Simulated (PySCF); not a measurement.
From a computed spectrum to the compound

A species of 6 atoms with charge -1 has these harmonic modes (PBE, small Gaussian bases with core potentials, PySCF 2.14.0):

```
cm⁻¹  km/mol  symmetry
 114     8.2         e
 114     8.2         e
 234    13.6        a1
 296     2.0         e
 296     2.0         e
 315     1.8         e
 315     1.8         e
 407    47.1        a1
 892   183.9         e
 892   183.9         e
 941    21.8        a1
2193     2.8        a1
```

(1) Which species is it, and in which structure?

## Answers

(1) [WO3(CN)]− (singlet):
```xyz
6

W     0.1033   -0.1033    0.1033
O     1.1045    0.9446    1.1045
O    -0.9446   -1.1045    1.1045
O     1.1045   -1.1045   -0.9446
C    -1.1425    1.1425   -1.1425
N    -1.8226    1.8226   -1.8226
```
Ideal gas at 298.15 K and 1 bar: S = 348.3 J/(mol K), Cp = 97.0 J/(mol K), H − H(0 K) = 20.5 kJ/mol (rigid rotor, harmonic modes, spin degeneracy alone). 
 This is one of several that fit.

Timing: the PySCF run behind this (6 atoms in its input) needed 2.1 min on 2 threads of Intel Xeon at 2.7 GHz. The host was shared with other jobs, which can slow a run.
